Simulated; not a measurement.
Results of a calculation; reference values are marked as such.
All-electron atom: Cf IV in [Rn] 5f9.

Level of theory: scalar-relativistic Kohn-Sham, SCAN, spin-unpolarised, spherical densities, finite nucleus; meta-GGA in the generalised Kohn-Sham scheme; Fermi nuclear charge, rms radius 5.84 fm (estimated from 0.836 A^(1/3) + 0.57 fm) (a radial shooting solver on a logarithmic mesh with Libxc functionals).

Energy parts (eV):
part                       energy
total                  -895695.33
kinetic                1082813.16
electron-nucleus      -2291666.44
Hartree                 327590.99
exchange-correlation    -14433.04

Orbitals (lengths in bohr, moments of r in powers of bohr; r(90%) holds 90 % of the orbital's charge):
orbital  occ.  eigenvalue (eV)  r(90%)
1s          2        -135656.6  0.0231
2s          2        -26062.82  0.0815
2p          6        -21143.83  0.0809
3s          2        -6751.261   0.197
3p          6        -5401.154   0.210
3d         10        -4337.521   0.198
4s          2        -1812.822   0.412
4p          6        -1371.646   0.452
4d         10        -964.6929   0.479
4f         14        -549.2930   0.485
5s          2        -436.3165   0.830
5p          6        -296.2261   0.944
5d         10        -158.0496    1.12
6s          2         -84.5513    1.84
6p          6         -51.7264    2.30
5f          9         -32.8854    1.78

The highest occupied level is 5f at -32.885 eV. For comparison, the ionisation energy in NIST's Atomic Spectra Database is 37.7 eV (semi-empirical). In exact Kohn-Sham theory the highest level is minus the ionisation energy, but local and semilocal functionals leave it too shallow, through self-interaction and a potential that decays too fast; potentials with the right tail come closer. The electron density at the nucleus is 1.149e+07 e/bohr^3 (large components only). The density falls to 0.001 e/bohr^3 at r = 3.36 bohr.

Beside tabulated values, note that spin-unpolarised runs miss the spin-polarisation part of the exchange energy of open shells, and scalar-relativistic runs lack spin-orbit coupling.

Empty levels of this run are not shown, since the potential may be unsettled where no density lies.

Run time: the run behind this needed 0.19 s of wall time on one thread (processor not recorded).
